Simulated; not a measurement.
Geometry (Å), basis def2-TZVPD:
```xyz
4

F     -0.88125    -1.26990    -0.35124
As     0.00256    -0.00277     0.28369
F      1.53858    -0.12035    -0.36184
F     -0.66670     1.40040    -0.32711
```

Output of a run of the program:

```
WARN dft: RAYON_NUM_THREADS=1 ignored (pool sized by the plan → 1); use --threads N
Functional definition: r2SCAN
integrals: 0.09 GiB planned
998 factors; their error is unknown
mean field: 0.82 GiB planned
mean field evaluation 1: about -68966.9018 eV, gradient 7.5e1 eV
mean field evaluation 2: about -68883.1927 eV, gradient 1.8e2 eV
mean field evaluation 4: about -68982.5455 eV, gradient 6.6e0 eV
mean field evaluation 8: about -68982.6412 eV, gradient 1.6e-1 eV
mean field evaluation 16: about -68982.6337 eV, gradient 1.6e-4 eV
mean field -68982.63366713 eV, -2535.0650291585 hartree, gradient 2.0e-5 eV, S^2 0.754392; 0 other end points of the search recorded, 0 dependent functions left out
the calculation of the forces begins
reference -68982.63368652 eV, -2535.0650298712 hartree; 30, 29 occupied and 144, 145 virtual orbitals, 998 factors
Total energy: -68982.63368652 eV, -2535.0650298712 hartree
Atom 0 at    -0.881250    -1.269903    -0.351240 Å, force     0.152041     0.218332     0.093995 eV/Å
Atom 1 at     0.002558    -0.002769     0.283687 Å, force    -0.002567     0.002662    -0.279588 eV/Å
Atom 2 at     1.538576    -0.120346    -0.361836 Å, force    -0.264618     0.020444     0.095786 eV/Å
Atom 3 at    -0.666705     1.400403    -0.327109 Å, force     0.115145    -0.241438     0.089806 eV/Å
Dipole moment:     0.003704    -0.004009     0.410723 e Å
```

### Question
Write an input that produces this run.

### Answer
Several could match; the one computed here: 
Input:
```yaml
crystal:
  periodic: [false, false, false]
  atoms:
    - {symbol: F, position_ang: [-0.88124966, -1.26990316, -0.35124037]}
    - {symbol: As, position_ang: [0.00255775, -0.00276921, 0.28368688]}
    - {symbol: F, position_ang: [1.53857596, -0.12034645, -0.36183635]}
    - {symbol: F, position_ang: [-0.66670471, 1.40040338, -0.32710850]}
basis:
  gaussian:
    orbitals: def2-TZVPD
hamiltonian:
  xc: {name: r2SCAN}
total_charge: 1
magnetization: {spin_polarized: true, initial_magnetization: 1}
output: {forces: true}
```
